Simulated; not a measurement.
All-electron atom: Cn I in [Rn] 5f14 6d10 7s2 (a chosen configuration; the ground configuration is not known). Calculated with a radial shooting solver on a logarithmic mesh with Libxc functionals: Dirac Kohn-Sham, PBEsol, spin-unpolarised, spherical densities, point nucleus.

Normalised radial functions P(r) = r R(r) (large component), r in bohr:

r,6p1/2,7s1/2,6d5/2
0.0007114,0.0383,0.0459,0.0000
0.0009719,0.0471,0.0525,0.0000
0.001328,0.0584,0.0590,0.0000
0.001814,0.0729,0.0646,0.0001
0.002478,0.0917,0.0681,0.0002
0.003359,0.1151,0.0677,0.0004
0.004588,0.1452,0.0610,0.0010
0.006268,0.1812,0.0451,0.0023
0.008564,0.2203,0.0179,0.0051
0.0117,0.2539,-0.0202,0.0112
0.01586,0.2648,-0.0614,0.0232
0.02166,0.2266,-0.0923,0.0462
0.02959,0.1092,-0.0875,0.0848
0.04043,-0.0898,-0.0278,0.1389
0.05523,-0.2972,0.0712,0.1917
0.07546,-0.3439,0.1332,0.1982
0.1023,-0.0892,0.0667,0.1034
0.1397,0.3486,-0.1082,-0.1004
0.1909,0.4538,-0.1719,-0.2687
0.2607,-0.0952,0.0367,-0.1749
0.3562,-0.6743,0.2470,0.1820
0.4866,-0.3202,0.0567,0.4081
0.6595,0.6839,-0.3111,0.1577
0.901,1.2217,-0.2820,-0.4003
1.231,0.9065,0.2110,-0.7871
1.682,0.3703,0.6587,-0.7933
2.297,0.0842,0.7247,-0.5636
3.139,0.0097,0.5000,-0.3061
4.254,0.0005,0.2374,-0.1300
5.811,0.0000,0.0730,-0.0398
7.939,0.0000,0.0131,-0.0080

6p1/2: eigenvalue -96.631 eV, 4 radial nodes at r = 0.0355, 0.109, 0.251, 0.539 bohr, <r> = 0.993 bohr, 90 % of the charge inside 1.41 bohr. 7s1/2: eigenvalue -9.548 eV, 6 radial nodes at r = 0.0100, 0.0444, 0.116, 0.251, 0.509, 1.09 bohr, <r> = 2.44 bohr, 90 % of the charge inside 3.59 bohr. 6d5/2: eigenvalue -6.943 eV, 3 radial nodes at r = 0.121, 0.308, 0.725 bohr, <r> = 1.83 bohr, 90 % of the charge inside 2.82 bohr.

Cost: the run behind this needed 0.22 s of wall time on one thread (processor not recorded).
